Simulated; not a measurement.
Geometry (Å), basis aug-cc-pV(Q+d)Z:
```xyz
2

Al     0.00000     0.00000    -0.11871
H      0.00000     0.00000     1.54323
```

Output of a run of the program:

```
WARN dft: RAYON_NUM_THREADS=1 ignored (pool sized by the plan → 1); use --threads N
Functional definition: HF
integrals: 0.26 GiB planned
833 factors; integrals over basis functions are off by at most 9.5e-4 eV
mean field: 0.28 GiB planned
mean field evaluation 1: about -6597.4184 eV, gradient 7.2e0 eV
mean field evaluation 2: about -6597.4184 eV, gradient 7.2e0 eV
mean field evaluation 4: about -6597.7809 eV, gradient 5.5e-1 eV
mean field evaluation 8: about -6597.7840 eV, gradient 4.8e-4 eV
mean field evaluation 16: about -6584.3952 eV, gradient 1.7e1 eV
mean field evaluation 32: about -6589.8375 eV, gradient 6.5e0 eV
mean field -6597.78396934 eV, -242.4640887347 hartree, gradient 2.6e-6 eV, S^2 0.000000; 3 other end points of the search recorded, 0 dependent functions left out; unrestricted orbitals would lower it
determinant -6597.78396934 eV, -242.4640887347 hartree, with singles and doubles -6600.23798915 eV, -242.5542722994 hartree
determinant -6591.29543719 eV, -242.2256395761 hartree, with singles and doubles -6594.00610653 eV, -242.3252548372 hartree
5 core orbitals not correlated
reference -6597.78396934 eV, -242.4640887347 hartree; 2, 2 occupied and 128, 128 virtual orbitals, 833 factors
second order -1.80932435 eV of doubles, -0.00000000 eV of singles
coupled cluster: 0.54 GiB planned
cycle   1  -2.29262547 eV  change   -1.3e-1 eV  update   2.8e-2
cycle   2  -2.30778656 eV  change   -1.5e-2 eV  update   6.0e-3
cycle   3  -2.31086858 eV  change   -3.1e-3 eV  update   2.4e-3
cycle   4  -2.31213475 eV  change   -1.3e-3 eV  update   7.5e-4
cycle   5  -2.31250783 eV  change   -3.7e-4 eV  update   3.0e-4
cycle   6  -2.31258998 eV  change   -8.2e-5 eV  update   1.1e-4
cycle   7  -2.31260572 eV  change   -1.6e-5 eV  update   4.0e-5
cycle   8  -2.31260496 eV  change    7.6e-7 eV  update   1.3e-5
cycle   9  -2.31260035 eV  change    4.6e-6 eV  update   4.9e-6
cycle  10  -2.31259730 eV  change    3.0e-6 eV  update   1.8e-6
perturbative correction -0.04379861 eV, -0.0016095691 hartree
Total energy: -6600.14036524 eV, -242.5506846869 hartree
```

Question: Write an input that produces this run.

Answer: Several could match; the one computed here: 
```yaml
crystal:
  periodic: [false, false, false]
  atoms:
    - {symbol: Al, position_ang: [-0.00000000, -0.00000000, -0.11870982]}
    - {symbol: H, position_ang: [0.00000000, 0.00000000, 1.54322771]}
basis:
  gaussian:
    orbitals: aug-cc-pV_Q+d_Z.json
magnetization: {spin_polarized: false}
correlation: {method: ccsd_t, electrons: outside_noble_gas}
``` A basis named .json is the Basis Set Exchange file of that set.

Keys are those of the program.
